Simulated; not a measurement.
**Molecular dynamics of BF2HO**

The input (input.yaml):

```yaml
crystal:
  periodic: [false, false, false]
  atoms:
    - { symbol: B, position_ang: [-0.035707, -0.083406, -0.098992] }
    - { symbol: F, position_ang: [0.128754, -0.127172, 1.230071] }
    - { symbol: O, position_ang: [0.957525, -0.38497, -0.959544] }
    - { symbol: H, position_ang: [1.775356, -0.628343, -0.504216] }
    - { symbol: F, position_ang: [-1.227027, 0.271991, -0.572219] }
basis:
  gaussian: { orbitals: cc-pVDZ }
hamiltonian:
  xc: b3lyp
  dispersion: d4
md:
  timestep: 0.5
  n_steps: 150
  ensemble: nvt_langevin
  temperature: 700.0
  initial_velocities: maxwell_boltzmann
  seed: 946275
  friction: 0.01
```

Launched with:

```bash
$ dft run input.yaml --threads 1 --pin off --max-ram 2048MiB --backend cpu --events-out ev --progress --plain --runs-dir out
```

It starts from a relaxed structure.

Output, in part (step lines, the closing report, with atoms numbered from 0):

```
md step     0: t =     0.00 fs  T =   560.0 K  F+E_penalty+E_count = -8178.49321627 eV  E_kin = 0.361928 eV  (23 SCF iters)
[... lines left out ...]
Total energy: -8178.26322326 eV, -300.5456300287 hartree
Atom 0 at    -0.151534     0.008195    -0.139449 Å, force     2.616015    -2.279618     2.799881 eV/Å
Atom 1 at    -0.149744     0.018363     1.213261 Å, force    -0.281506     0.503753     0.072442 eV/Å
Atom 2 at     0.864904    -0.634630    -0.730361 Å, force     0.626493    -0.320800    -0.874045 eV/Å
Atom 3 at     1.439286    -1.138140    -0.129253 Å, force    -0.220470     0.448533    -0.057535 eV/Å
Atom 4 at    -1.159134     0.416670    -0.770323 Å, force    -2.740532     1.648132    -1.940743 eV/Å
Dipole moment:     0.267669    -0.159212     0.072104 e Å
```

The steps, from the saved trajectory:

```tsv
time (fs)	T (K)	potential energy less start (eV)
0.0	560	0.000
2.5	379	0.057
5.0	301	0.136
7.5	347	0.138
10.0	253	0.197
12.5	339	0.193
15.0	198	0.295
17.5	254	0.256
20.0	269	0.222
22.5	262	0.223
25.0	286	0.193
27.5	215	0.261
30.0	323	0.223
32.5	425	0.125
35.0	434	0.086
37.5	436	0.131
40.0	382	0.198
42.5	452	0.167
45.0	509	0.138
47.5	402	0.167
50.0	349	0.237
52.5	301	0.283
55.0	358	0.254
57.5	438	0.205
60.0	589	0.165
62.5	456	0.178
65.0	535	0.145
67.5	575	0.140
70.0	552	0.116
72.5	567	0.168
75.0	455	0.230
```

All steps were run. The mean temperature of the second half is 34 % below the set value. A run of 0.075 ps of so small a system gives no equilibrium averages.

The same pairs are bonded in the first frame and the last. Pairs count as bonded within 1.25 times the sum of covalent radii (0.12 Å more for H–H).

Last frame:

```xyz
5
Properties=species:S:1:pos:R:3
B -0.151 0.008 -0.139
F -0.150 0.018 1.213
O 0.865 -0.635 -0.730
H 1.439 -1.138 -0.129
F -1.159 0.417 -0.770
```

Run time: 4.3 min on 1 thread of Intel(R) Xeon(R) Platinum 8259CL CPU @ 2.50GHz (Skylake/Cascade Lake), on a shared host, peak memory 0.12 GiB.
